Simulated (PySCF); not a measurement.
Compound: CH10B2P2S.
SMILES: `CS[BH-]1[PH2+][BH2-][PH2+]1`

The closed-shell SCF was solved with PySCF and density fitting under several settings on one GFN2-xTB geometry (grid level 2 and gas phase unless stated).

```
                                                                  settings  basis functions  SCF cycles      E (Eh)  HOMO (eV)  LUMO (eV)  dipole (D)
                                                              PBE/pcSseg-1              173          14  -1174.0421      -4.81      -1.37        1.04
PBE0/6-311+G(2d,p), IEF-PCM chloroform, fitting basis def2-universal-jkfit              246          10  -1174.2845      -6.06      -0.47        1.52
                                        X3LYP/pcSseg-1, level shift 0.3 Eh              173          14  -1174.5446      -5.76      -0.61        1.08
                                     PBE0/3-21G, energy threshold 1e-08 Eh               86           8  -1168.2179      -5.91       0.10        1.34
```

**Question.** Estimate the row for these settings: PBE0/pcSseg-1, grid level 1, energy threshold 1e-07 Eh.

**Answer.** 
```tsv
settings	basis functions	SCF cycles	E (Eh)	HOMO (eV)	LUMO (eV)	dipole (D)
PBE0/pcSseg-1, grid level 1, energy threshold 1e-07 Eh	173	8	-1174.1577	-5.97	-0.54	1.16
```

**Question.** Over all rows, what range does the HOMO–LUMO gap span?

**Answer.** From 3.44 eV (PBE/pcSseg-1) to 6.01 eV (PBE0/3-21G, energy threshold 1e-08 Eh). The functional of the narrowest has no exact exchange, that of the widest 25 % exact exchange.

**Question.** And the dipole moment?

**Answer.** From 1.04 D (PBE/pcSseg-1) to 1.52 D (PBE0/6-311+G(2d,p), IEF-PCM chloroform, fitting basis def2-universal-jkfit); the largest is 1.46 times the smallest, and the median is 1.16 D.

**Question.** Compare two rows with the functional PBE0: PBE0/3-21G, energy threshold 1e-08 Eh and PBE0/pcSseg-1, grid level 1, energy threshold 1e-07 Eh. Which energy is lower, and by how much?

**Answer.** PBE0/pcSseg-1, grid level 1, energy threshold 1e-07 Eh (173 functions) lies 5.9398 Eh or 3727 kcal/mol below PBE0/3-21G, energy threshold 1e-08 Eh (86 functions).

Whole jobs, the steps after the SCF included, on one thread of an Arm Neoverse N1, shared host:

```csv
settings,work after the SCF,wall time,peak memory
PBE/pcSseg-1,"shieldings, ring-centre shieldings",44 s,0.66 GiB
"PBE0/6-311+G(2d,p), IEF-PCM chloroform, fitting basis def2-universal-jkfit","shieldings, ring-centre shieldings, charges and field gradients",59 s,1.1 GiB
"X3LYP/pcSseg-1, level shift 0.3 Eh","shieldings, ring-centre shieldings",40 s,0.84 GiB
"PBE0/3-21G, energy threshold 1e-08 Eh","spin–spin couplings from 15 perturbed nuclei, spin–dipole term for 4 of them",25 s,0.58 GiB
"PBE0/pcSseg-1, grid level 1, energy threshold 1e-07 Eh","shieldings, ring-centre shieldings",21 s,0.90 GiB
```

Cycle counts include a coarse-grid stage where the run had one. All basis functions are spherical, in the Pople sets too. The structure is a single GFN2-xTB conformer; no vibrational corrections.

Conformer computed: `[CH3:1][S:2][BH-:3]1[PH2+:4][BH2-:5][PH2+:6]1`: C1–S2–B3–P4 172°.
